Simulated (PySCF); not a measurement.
Compound: C4H9NO2.
Bonds: C1–C2, C2–C3, C2–C4, C2–N5, N5–O6 (double), N5–O7. Hydrogens: H8, H9, H10 on C1; H11, H12, H13 on C3; H14, H15, H16 on C4.

A linear-response calculation (PySCF, def2-SVPD basis, gas phase, vertical, core orbitals frozen in the response) gave these numbers; the functional is withheld.

Orbital energies (eV): HOMO-3 -10.04, HOMO-2 -8.92, HOMO-1 -8.48, HOMO -8.34, LUMO -2.06, LUMO+1 0.16, LUMO+2 1.17.

| state | E (eV) | f | main configurations (H = HOMO, L = LUMO) |
| --- | --- | --- | --- |
| S1 | 4.32 | 0.0001 | H→L (99%) |
| S2 | 4.58 | 0.0001 | H-1→L (99%) |
| S3 | 6.88 | 0.0042 | H-3→L (97%) |
| S4 | 6.89 | 0.049 | H-4→L (49%), H-2→L (45%) |
| S5 | 7.15 | 0.095 | H-4→L (49%), H-2→L (45%) |
| S6 | 7.58 | 0.0021 | H-5→L (99%) |

Triplets, Tamm–Dancoff:

```tsv
state	E (eV)	λ (nm)	main configurations (H = HOMO, L = LUMO)
T1	3.78	328.4	H→L (99%)
T2	3.81	325.7	H-2→L (98%)
T3	4.05	306.1	H-1→L (99%)
T4	6.77	183.2	H-4→L (96%)
```

Vertical ionisation energy by ΔSCF with the same functional: 10.84 eV. Mean static polarisability: 66.5 au.

Task: Which of these was used?
A. HF
B. PBE
C. B3LYP
D. CAM-B3LYP

Result: C. B3LYP is a global hybrid with 20% exact exchange. In this run −ε(HOMO) = 8.34 eV differs from the ΔSCF value by -2.50 eV, and S1 differs from the orbital gap of 6.28 eV by -1.96 eV. The ratio −ε(HOMO)/IP is 0.77. Small neutral molecules mostly give 0.67 to 0.83 with B3LYP, 0.5 to 0.7 with PBE, 0.85 to 0.93 with CAM-B3LYP; with Hartree–Fock the ratio is 1 or more (Koopmans' value less the relaxation energy is the ΔSCF value).

Computed, not measured: TDDFT B3LYP/def2-SVPD, vertical, gas phase, core orbitals frozen in the response in PySCF. Isolated species at its PBE0-D3(BJ)/def2-SVP geometry, gas phase.

Hardware: one thread, Intel Xeon 6975P-C (x86_64), shared host with 192 logical CPUs at a one-minute load of 103. Cost: 3.3 min wall, 1.1 GiB resident at most.

Shape of the structure used: `[CH3:1][C:2]([CH3:3])([CH3:4])[N+:5](=[O:6])[O-:7]`: C1–C2–N5–O6 120°.
